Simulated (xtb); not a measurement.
H₃O₃Zr (SMILES [OH][Zr+]([OH])[OH]), charge +1, singlet, at a GFN2-xTB geometry (such geometries of metal compounds can be far from the true shape) (the multiplicity is a formal guess).

xtb was given this input:
```
$ xtb mol.xyz --gfn 1 --chrg 1 --ohess --json

# file mol.xyz
7

Zr    -0.00000000     0.00000000    -0.00000000
O      1.73087780    -0.30028533    -0.50620704
H      2.64521877    -0.45891189    -0.77361230
O     -0.62364378    -0.68582318     1.57577593
H     -0.95308533    -1.04811117     2.40818392
O     -1.10723402     0.98610851    -1.06956890
H     -1.69213344     1.50702306    -1.63457162
```

### Question
What total energy at the end of the optimisation does GFN1-xTB run with xtb give?

### Answer
-16.8185 Eh

### Question
What is the computed harmonic frequencies (imaginary ones negative) (GFN1-xTB)?

### Answer
123, 138, 138, 361, 443, 443, 502, 502, 527, 672, 740, 740, 3623, 3623, 3629 cm⁻¹

### Question
Estimate the zero-point energy that GFN1-xTB returns for this input.

### Answer
23.2 kcal/mol

### Question
What is the computed HOMO-LUMO gap (GFN1-xTB)?

### Answer
4.08 eV
